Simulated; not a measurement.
Program: an electronic-structure code. Geometries: PBE0-D4/def2-TZVP. ΔE: electronic, gas phase. CCSD(T)/CBS is the MP2 limit (def2-TZVPP, def2-QZVPP) plus CCSD(T) − MP2 in def2-TZVPP, frozen cores. DFT in def2-TZVPP. Elements past krypton have def2 core potentials. For Sn outer-core shells are correlated without core-valence functions, which leaves a few kJ/mol of doubt a bond. Each species was taken in one conformer, which may not be the lowest.

`OP1O[SiH2]1` + `[CH3][SnH2][SiH3]` → `O1[SiH2]P1` + `[CH3][SnH2][SiH2]O`  (redistribution)

CCSD(T)/CBS gives -24.4 kcal/mol.

Q: Another level gave -26.1 kcal/mol. Which?
A. HF/def2-TZVPP
B. PBE0/def2-TZVPP
C. ωB97M-V/def2-TZVPP
D. r2SCAN/def2-TZVPP

A: A. HF/def2-TZVPP -26.1, PBE0 -21.9, r2SCAN -23.5, ωB97M-V -20.1 kcal/mol.

Largest T1 diagnostic among the species: 0.018.

From PBE to PBE0 (25 % exact exchange), in def2-TZVPP and without D4, ΔE moves by −2.1 kcal/mol. The D4 term adds +0.7 kcal/mol with B3LYP and +0.3 kcal/mol with PBE0; it sums over pairs of atoms, weighted by their polarisabilities, and B3LYP, whose exchange is more repulsive, gets the larger term.

B3LYP here is the variant with VWN-RPA as its local correlation; programs differ in this.

CCSD(T)/CBS has its own doubt, a few kJ/mol and more with outer-core shells, so smaller differences from it don't rank the levels.

Wall times of runs on species here (6 to 12 atoms): PBE0-D4/def2-TZVPP single point (4 runs), 1.9 to 3.5 s each; wB97M-V/def2-TZVPP single point (4 runs), 7.5 to 14 s each; PBE0-D4/def2-TZVP relaxation (4 runs), 13 to 42 s each; CCSD(T)/def2-TZVPP single point (4 runs), 15 s to 4.3 min each. They ran on 2 to 4 threads of Arm Neoverse V1 (where recorded). Some hosts were shared, so the times are rough. The program was a development build.
